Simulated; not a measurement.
C2H8GaNSi. The species carries charge 0 and has multiplicity 1. The bonds changed during the relaxation, so this is another structure than the one it started from.

Cartesian coordinates in Å:
```
C 0.7763 2.0378 0.0494
Si 0.6834 0.4912 -0.9905
C -0.3040 -0.8114 -0.0688
N -1.3530 -1.4453 -0.4441
Ga -0.7266 -1.9764 1.4973
H 1.2307 1.8190 1.0181
H -0.2203 2.4485 0.2246
H 1.3787 2.8016 -0.4469
H 2.0380 -0.0772 -1.2248
H 0.0327 0.7579 -2.3091
H -1.7608 -1.2771 -1.3686
H -1.6896 -1.3691 2.5664
H -0.0854 -3.3996 1.4971
```

Problem. List the harmonic frequencies (cm⁻¹, unscaled) at PBE0-D4/def2-TZVP. (Estimate.)

Solution. The program gave: 56, 82, 123, 166, 244, 288, 352, 425, 490, 518, 595, 634, 684, 716, 741, 838, 850, 880, 898, 939, 1240, 1277, 1448, 1450, 1623, 1988, 1992, 2178, 2219, 3056, 3143, 3144, 3362.

Problem. Is this a minimum?

Solution. Yes, all 33 modes are real.

Problem. Give the ideal-gas thermochemistry at 298.15 K and 1 bar (rigid rotor, harmonic oscillator; point group C1, symmetry number 1).

Solution. Zero-point energy 231.1 kJ/mol; H(298) − E = 256.5 kJ/mol; entropy 386.6 J/(mol·K), of which translation 170.8, rotation 118.8, vibration 96.9; G(298) − E = 141.2 kJ/mol. Modes under 100 cm⁻¹ are hindered rotations or soft bends, so the harmonic entropy is rough.

Problem. And at 400, 500, 600, 800 and 1000 K?

Solution. 
| T (K) | H − E (kJ/mol) | S (J/mol/K) | G − E (kJ/mol) |
| --- | --- | --- | --- |
| 400 | 271.6 | 430.1 | 99.6 |
| 500 | 288.9 | 468.5 | 54.6 |
| 600 | 308.0 | 503.4 | 6.0 |
| 800 | 350.6 | 564.4 | -101.0 |
| 1000 | 397.5 | 616.7 | -219.2 |

Problem. Rotational constants (cm⁻¹)?

Solution. 0.1871, 0.03579, 0.0323.

Wall times of runs on this molecule (13 atoms): PBE0-D4/def2-TZVP vibrational analysis, 3.6 min; PBE0-D4/def2-TZVP relaxation, 3.8 min. They ran on 4 threads of Arm Neoverse V2. The hosts were shared with other jobs. The program was a development build.
